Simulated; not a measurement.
Polarisabilities and homonuclear dispersion coefficients (atomic units). Level of theory: scalar-relativistic Kohn-Sham, LDA (Slater exchange, Perdew-Wang correlation), spin-polarised, spherical densities, finite nucleus; open shells are filled with parallel spins first (spin-orbit coupling, left out, can overturn this in heavy ions); Fermi nuclear charge, rms radius of each element as measured or else 0.836 A^(1/3) + 0.57 fm (a radial shooting solver on a logarithmic mesh with Libxc functionals). Response by self-consistent Sternheimer equations with the Hartree and adiabatic LDA kernel, the relativistic mass of each level held fixed and spin-orbit coupling left out. For heavy and open-shell atoms this level of theory can miss by tens of per cent. "Uncoupled" leaves out the induced potential. Quadrupole and octupole values are given only where no p, d or f shell is open.

species,configuration,alpha1 (bohr^3),"alpha1, uncoupled",alpha2 (bohr^5),alpha3 (bohr^7),C6,C8,recommended alpha1
Pa2+,[Rn] 5f2 6d1,23.58,38.61,-,-,172.5,-,-
Os,[Xe] 4f14 5d6 6s2,51.37,105.4,-,-,576.2,-,57 +/- 3
Po,[Hg] 6p4,48.35,75.91,-,-,-,-,44 +/- 4
Er+,[Xe] 4f12 6s1,58.36,91.07,-,-,457.1,-,-
Al,[Ne] 3s2 3p1,65.84,95.87,-,-,578.9,-,57.8 +/- 1
C+,[He] 2s2 2p1,6.099,9.961,-,-,14.63,-,-
H,1s1,6.060,5.903,26.85,296.9,9.819,242.6,4.50711 +/- 3e-05
Ru,[Kr] 4d7 5s1,56.37,97.28,-,-,527.4,-,72 +/- 10

Recommended values: Schwerdtfeger and Nagle, table of static dipole polarisabilities (2023 update), measured or computed.

Cost: 8 timed runs behind this needed 0.13 to 9.1 s of wall time each (median 3.2 s), on one thread (processor not recorded).
